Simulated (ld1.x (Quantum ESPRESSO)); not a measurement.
How hard is this thallium (Tl) TM potential?

* Element: Tl (Z = 81)
* Generator: ld1.x (Quantum ESPRESSO) 7.5
* Type: norm-conserving Troullier–Martins (Kleinman–Bylander form)
* Functional: PBEsol
* Relativity: scalar-relativistic
* Frozen core: [Xe] 4f14 5d10
* Valence charge: 3
* Reference configuration: 6s2 6p0.5 (charge +0.5)
* Partial waves: 6p (bound): rc 2.65 bohr; 6s (bound): rc 1.55 bohr
* Local potential: the s channel
* Core correction: none

The pseudo-atom Hamiltonian at the reference potential is diagonalised in spherical Bessel functions j_l(qr) that vanish at 20 bohr, with q² up to the cutoff. All-electron valence levels (Ry): 6p -0.3745, 6s -0.9415.

Q: How do the lowest levels (Ry) of each channel move with the cutoff, and are there ghosts?

A:

| cutoff (Ry) | p #1 | p #2 | s #1 | s #2 | d #1 | f #1 | f #2 | Σ f·Δε (mRy) |
| --- | --- | --- | --- | --- | --- | --- | --- | --- |
| 8 | -0.3712 | -0.0619 | -0.8325 | -0.1283 | -0.0713 | 0.0275 | 0.1361 | 219.7 |
| 15 | -0.3742 | -0.0624 | -0.8432 | -0.1295 | -0.0741 | 0.0275 | 0.1361 | 196.7 |
| 25 | -0.3745 | -0.0625 | -0.9091 | -0.1378 | -0.0758 | 0.0275 | 0.1361 | 64.8 |
| 40 | -0.3745 | -0.0625 | -0.9375 | -0.1440 | -0.0761 | 0.0275 | 0.1361 | 8.0 |
| 60 | -0.3745 | -0.0625 | -0.9384 | -0.1441 | -0.0765 | 0.0275 | 0.1361 | 6.3 |
| 90 | -0.3745 | -0.0625 | -0.9402 | -0.1443 | -0.0765 | 0.0275 | 0.1361 | 2.7 |
| 120 | -0.3745 | -0.0625 | -0.9407 | -0.1444 | -0.0766 | 0.0275 | 0.1361 | 1.6 |
| 180 | -0.3745 | -0.0625 | -0.9414 | -0.1445 | -0.0766 | 0.0275 | 0.1361 | 0.2 |
| 400 | -0.3745 | -0.0625 | -0.9415 | -0.1445 | -0.0766 | 0.0275 | 0.1361 | 0.0 |

Result: no extra level below or beside the all-electron valence levels (p, s, d, f tested); 10 mRy is reached at 35 Ry and 1 mRy at 140 Ry.

Cost: the calculation behind this took 3.8 s on one thread (processor not recorded).
